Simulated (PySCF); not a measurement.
Order these species by their calculated properties.

Species are written as SMILES; each is one conformer at its optimised geometry, gas phase, non-relativistic unless stated. Electronic properties by PySCF.

Dipoles, sizes and rotational constants follow the conformer. The torsions of the flexible species, by atom-mapped SMILES:
- `[CH3:1][SiH2:2][C@H:3]([C:4]#[N:5])[CH2:6][C:7]([F:8])([F:9])[F:10]`: C1–Si2–C3–C4 -42°, Si2–C3–C6–C7 -58°, C3–C6–C7–F8 -165°
- `[N:1]#[C:2][CH2:3][CH2:4][C@@H:5]([SiH3:6])[C:7]([F:8])([F:9])[F:10]`: C2–C3–C4–C5 -59°, C3–C4–C5–Si6 160°, C4–C5–C7–F8 -62°
- `[CH:1]#[C:2][C@@H:3]([CH3:4])[NH:5][SiH2:6][C:7]([F:8])([F:9])[F:10]`: C2–C3–N5–Si6 136°, C3–N5–Si6–C7 176°, N5–Si6–C7–F8 -59°
- `[CH3:1][C:2]#[C:3][C:4]#[C:5][CH2:6][N:7]([SiH3:8])[SiH3:9]`: C5–C6–N7–Si8 -82°
- `[CH3:1][CH2:2][SiH2:3][C@@H:4]([CH3:5])[CH2:6][S@:7]([CH3:8])=[O:9]`: C1–C2–Si3–C4 173°, C2–Si3–C4–C5 -71°, Si3–C4–C6–S7 55°, C4–C6–S7–C8 162°
- `[CH3:1][O:2][Si@@H:3]([SH:4])[CH2:5][C:6]([CH3:7])([CH3:8])[CH3:9]`: C1–O2–Si3–S4 44°, O2–Si3–C5–C6 151°, Si3–C5–C6–C7 -68°, H–S4–Si3–O2 166°
- `[CH3:1][C:2]#[C:3][CH2:4][NH:5][SiH2:6][C:7]([F:8])([F:9])[F:10]`: C3–C4–N5–Si6 86°, C4–N5–Si6–C7 179°, N5–Si6–C7–F8 -73°
- `[SiH3:1][SiH2:2][NH:3][c:4]1[cH:5][cH:6][cH:7][cH:8][cH:9]1`: Si1–Si2–N3–C4 62°, Si2–N3–C4–C5 4°
- `[CH:1]#[C:2][CH2:3][P@@H:4](=[O:5])[C:6]([F:7])=[C:8]([F:9])[F:10]`: C2–C3–P4–O5 -176°, C3–P4–C6–F7 -50°

The conformers of `CC(C)(C)[C@H](S)C[SiH2]O` aren't listed.

**Question.** Rank by smallest rotational constant, lowest first (GFN2-xTB).
A. `N#CCC[C@@H]([SiH3])C(F)(F)F`
B. `C[SiH2][C@H](C#N)CC(F)(F)F`
C. `FC(F)([SiH2]N[C@@H](C#C)C)F`
D. `C(#CC)C#CCN([SiH3])[SiH3]`

**Answer.** D (0.397 GHz), C (0.485 GHz), B (0.573 GHz), A (0.658 GHz).

**Question.** By how much do the two ends of that ranking differ?

**Answer.** By 0.261 GHz, between `N#CCC[C@@H]([SiH3])C(F)(F)F` and `CC#CC#CCN([SiH3])[SiH3]`.

**Question.** Rank by dipole moment, lowest first (PBE0/pcSseg-1 at GFN2-xTB geometries).
A. `C(C)(C)(C[Si@H](S)OC)C`
B. `CC#CCN[SiH2]C(F)(F)F`
C. `CC[SiH2][C@@H](C)C[S@](C)=O`
D. `FC(F)(F)[SiH2]N[C@@H](C#C)C`
E. `C[SiH2][C@H](C#N)CC(F)(F)F`
F. `N#CCC[C@@H]([SiH3])C(F)(F)F`
G. `C(#CC)C#CCN([SiH3])[SiH3]`

**Answer.** G (1.14 D), A (1.34 D), E (1.83 D), D (3.03 D), F (3.31 D), B (3.57 D), C (3.87 D).

**Question.** Give the two extremes of that set in atomic units.

**Answer.** `CC#CC#CCN([SiH3])[SiH3]`: 0.45 au; `CC[SiH2][C@@H](C)C[S@](C)=O`: 1.52 au.

**Question.** Rank by HOMO–LUMO gap, lowest first (PBE0/pcSseg-1 at GFN2-xTB geometries).
A. `CC#CC#CCN([SiH3])[SiH3]`
B. `C[SiH2][C@H](C#N)CC(F)(F)F`
C. `CC#CCN[SiH2]C(F)(F)F`
D. `[SiH3][SiH2]Nc1ccccc1`
E. `C#C[C@H](N[SiH2]C(F)(F)F)C`
F. `[SiH2](O)C[C@H](C(C)(C)C)S`
G. `[C@@H](CCC#N)(C(F)(F)F)[SiH3]`

**Answer.** D (5.71 eV), A (6.37 eV), E (7.21 eV), C (7.34 eV), F (7.55 eV), B (9.19 eV), G (9.60 eV).

**Question.** Rank by HOMO energy, lowest first (PBE0/pcSseg-1 at GFN2-xTB geometries).
A. `N([SiH2]C(F)(F)F)CC#CC`
B. `C#CC[P@@H](=O)C(F)=C(F)F`
C. `CC(C)(C)[C@H](S)C[SiH2]O`
D. `CC[SiH2][C@@H](C)C[S@](C)=O`
E. `N#CCC[C@@H]([SiH3])C(F)(F)F`
F. `[SiH3][SiH2]Nc1ccccc1`
G. `CC#CC#CCN([SiH3])[SiH3]`
H. `C[SiH2][C@H](C#N)CC(F)(F)F`

**Answer.** E (-9.38 eV), H (-8.92 eV), B (-7.88 eV), A (-7.29 eV), C (-7.13 eV), G (-6.84 eV), D (-6.56 eV), F (-5.99 eV).

**Question.** Give the two extremes of that set in hartree.

**Answer.** `N#CCC[C@@H]([SiH3])C(F)(F)F`: -0.345 Eh; `[SiH3][SiH2]Nc1ccccc1`: -0.220 Eh.

Cost: 10 timed runs behind this (PBE0/pcSseg-1 NMR shielding; inputs of 14 to 25 atoms) took 34 to 94 s of wall time each (median 60 s), on one thread of various Arm Neoverse and Intel Xeon processors (where recorded). Some hosts were shared, so the times are rough.
